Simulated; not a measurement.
Species: Sg3+. Configuration: [Hg] 5f14 6p5 6d3 6f1 (not the ground configuration). Method: Dirac Kohn-Sham, LDA (Slater exchange, VWN5 correlation), spin-unpolarised, spherical densities, finite nucleus; open shells fill j = l - 1/2 first; Fermi nuclear charge, rms radius 5.97 fm (estimated from 0.836 A^(1/3) + 0.57 fm); computed with a radial shooting solver on a logarithmic mesh with Libxc functionals.

Normalised radial functions P(r) = r R(r) (large component), r in bohr:

r,5f7/2,6d3/2,6f7/2
0.001474,0.0000,0.0001,0.0000
0.00203,0.0000,0.0003,0.0000
0.002819,0.0000,0.0005,0.0000
0.003913,0.0000,0.0011,0.0000
0.005388,0.0000,0.0023,0.0000
0.00748,0.0001,0.0049,0.0000
0.0103,0.0004,0.0100,0.0001
0.0143,0.0012,0.0204,0.0002
0.01969,0.0036,0.0396,0.0006
0.02734,0.0109,0.0736,0.0018
0.03765,0.0300,0.1224,0.0049
0.05226,0.0776,0.1767,0.0128
0.07197,0.1755,0.1961,0.0289
0.09991,0.3470,0.1202,0.0571
0.1376,0.5503,-0.0673,0.0902
0.191,0.6488,-0.2521,0.1052
0.2651,0.4163,-0.1901,0.0646
0.3651,-0.1872,0.1484,-0.0367
0.5069,-0.8812,0.4015,-0.1460
0.698,-1.1784,0.1755,-0.1711
0.969,-0.9856,-0.3854,-0.0800
1.334,-0.5864,-0.7875,0.0897
1.852,-0.2453,-0.7941,0.2974
2.551,-0.0705,-0.5084,0.4758
3.541,-0.0114,-0.1974,0.5461
4.877,-0.0009,-0.0429,0.4360
6.77,0.0000,-0.0038,0.2058
9.323,0.0000,-0.0001,0.0485
12.94,0.0000,0.0000,0.0041

5f7/2: eigenvalue -62.709 eV, 1 radial node at r = 0.335 bohr, <r> = 0.869 bohr, 90 % of the charge inside 1.34 bohr. 6d3/2: eigenvalue -35.379 eV, 3 radial nodes at r = 0.124, 0.322, 0.780 bohr, <r> = 1.84 bohr, 90 % of the charge inside 2.71 bohr. 6f7/2 (empty): eigenvalue -12.259 eV, 2 radial nodes at r = 0.330, 1.14 bohr, <r> = 3.96 bohr, 90 % of the charge inside 5.85 bohr.

Timing: the run behind this needed 0.21 s (wall time) on one thread of Arm Neoverse V2. The host was shared with other jobs.
